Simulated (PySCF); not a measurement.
A species of formula C7H6F3P has this rotational fingerprint, computed with PBE0/pcSseg-1 in PySCF (dipole) on a GFN2-xTB geometry, gas phase:

```
Rotational constants : A = 1096, B = 684.5, C = 602.8 MHz
Dipole components    : |μa| = 2.57 D, |μb| = 0.52 D, |μc| = 1.29 D
Inertial defect      : -360.87 u·Å²
κ                    : -0.67
```

Question: Which structure is it? (One computed conformer of each.)
A. `Cc1cccc(C(F)(F)F)p1`
B. `[CH2:1]=[CH:2][P:3]([C:4]#[C:5][CH3:6])[C:7]([F:8])=[C:9]([F:10])[F:11]` with C1–C2–P3–C4 26°, C2–P3–C7–F8 129°
C. `[CH2:1]=[CH:2][C:3]1=[C:4]([CH3:5])[P:6]1[C:7]([F:8])=[C:9]([F:10])[F:11]` with C1–C2–C3–C4 176°, C4–P6–C7–F8 -18°

Answer: B. It is C=CP(C#CC)C(F)=C(F)F, an asymmetric top, point group C1. The candidates at the same level (rigid rotor, commonest isotopes):

```json
{"SMILES": "C=CC1=C(C)P1C(F)=C(F)F", "A (MHz)": "1365", "B (MHz)": "601.0", "C (MHz)": "534.0", "μa (D)": "2.51", "μb (D)": "0.51", "μc (D)": "0.44", "Δ (u·Å²)": "-264.86", "point group": "C1", "rotor": "asymmetric top"}
{"SMILES": "C=CP(C#CC)C(F)=C(F)F", "A (MHz)": "1096", "B (MHz)": "684.5", "C (MHz)": "602.8", "μa (D)": "2.57", "μb (D)": "0.52", "μc (D)": "1.29", "Δ (u·Å²)": "-360.87", "point group": "C1", "rotor": "asymmetric top"}
{"SMILES": "Cc1cccc(C(F)(F)F)p1", "A (MHz)": "1936", "B (MHz)": "658.9", "C (MHz)": "539.2", "μa (D)": "3.71", "μb (D)": "1.79", "μc (D)": "0.02", "Δ (u·Å²)": "-90.73", "point group": "near Cs", "rotor": "asymmetric top"}
```

`Cc1cccc(C(F)(F)F)p1` has A 77 % too high; `C=CC1=C(C)P1C(F)=C(F)F` has A 24 % too high. No structure here is proved a minimum.

Timing: 3 timed runs behind this (PBE0/pcSseg-1 NMR shielding; inputs of 17 atoms) took 61 s to 2.6 min of wall time each, on one thread of Intel Xeon Platinum 8488C (where recorded). Some hosts were shared with other jobs.
